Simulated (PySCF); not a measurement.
## Two-photon absorption: `Brc1cncs1`, C$_{3}$H$_{2}$BrNS

Cartesian coordinates in Å; atom numbers follow the order of the lines, from 1:
```xyz
8

Br    2.652   -0.603    1.350
C     0.914   -0.270    0.778
C     0.511    0.595   -0.194
N    -0.833    0.635   -0.404
C    -1.451   -0.181    0.390
S    -0.440   -1.066    1.460
H     1.175    1.218   -0.776
H    -2.525   -0.318    0.402
```

Computed with PySCF, TDDFT CAM-B3LYP/def2-TZVPD excited states, vertical, gas phase. Geometry: PBE0-D3(BJ)/def2-TZVP.

The calculation is non-relativistic, which matters for the atoms heavier than Zn.

Task: Give the one- and two-photon strengths of the lowest singlets.

Result: δ for parallel linear polarisation; σ at the peak of a Lorentzian of half width 0.1 eV, single beam; Ω is circular over linear.
```
state  E (eV)      f  photon λ (nm)  δ (au)  σ (GM)     Ω                                    main
   S1    5.39  0.158            460    68.8    0.73  0.91                          HOMO→LUMO 0.96
   S2    5.42  0.000            457    0.94    0.01  1.50                        HOMO−1→LUMO 0.84
   S3    5.48  0.000            452    3.83    0.04  1.50      HOMO→LUMO+1 0.57, HOMO→LUMO+3 0.18
   S4    5.90  0.000            421    10.3    0.13  1.50     HOMO→LUMO+2 0.58, HOMO→LUMO+10 0.10
   S5    6.11  0.030            406     6.1    0.08  0.85      HOMO−2→LUMO 0.74, HOMO→LUMO+5 0.10
   S6    6.48  0.005            383    5.98    0.09  1.50  HOMO−2→LUMO+2 0.51, HOMO−2→LUMO+3 0.12
```

Among these, the strongest one-photon state is S1, the strongest two-photon state S1, with a dipole change of 2.4 D (relaxed, norm of the difference vector).

The PySCF run behind this (8 atoms in its input) took 70 s of wall time on one thread of Arm Neoverse V1. The host was shared with other jobs.
